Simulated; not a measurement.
Species: the lutetium ion Lu56+. Configuration: [Ne] 3s2 3p3.

Method: Dirac Kohn-Sham, PBE, spin-unpolarised, spherical densities, finite nucleus; open shells fill j = l - 1/2 first; Fermi nuclear charge, rms radius 5.37 fm; computed with a radial shooting solver on a logarithmic mesh with Libxc functionals.

Energy parts (hartree):
total: -11221.6064
kinetic: 12831.0223
electron-nucleus: -25046.2797
Hartree: 1147.4716
exchange-correlation: -153.8205

Orbitals (lengths in bohr, moments of r in powers of bohr):
orbital  occ.  eigenvalue (hartree)  <1/r>  small-component weight
1s1/2       2             -2477.940  82.20                7.11e-02
2s1/2       2             -545.8416  20.13                1.64e-02
2p1/2       2             -529.8026  20.05                1.63e-02
2p3/2       4             -487.7467  17.15                1.50e-02
3s1/2       2             -217.9989  8.083                6.34e-03
3p1/2       2             -212.0828  8.008                6.27e-03
3p3/2       1             -201.0762  7.228                5.91e-03

The highest occupied level is 3p3/2 at -5471.6 eV. For comparison, the ionisation energy in NIST's Atomic Spectra Database is 5525 eV (theoretical). In exact Kohn-Sham theory the highest level is minus the ionisation energy, but local and semilocal functionals leave it too shallow, through self-interaction and a potential that decays too fast; potentials with the right tail come closer. The density falls to 0.001 e/bohr^3 at r = 0.58 bohr. Summed over all electrons, <r^2> = 0.2629 bohr^2, which gives a Langevin (diamagnetic) susceptibility term of -0.208 x 10^-6 cm^3/mol.

Beside tabulated values, note that spin-unpolarised runs miss the spin-polarisation part of the exchange energy of open shells.

The calculation behind this needed 0.06 s of wall time on one thread (processor not recorded).
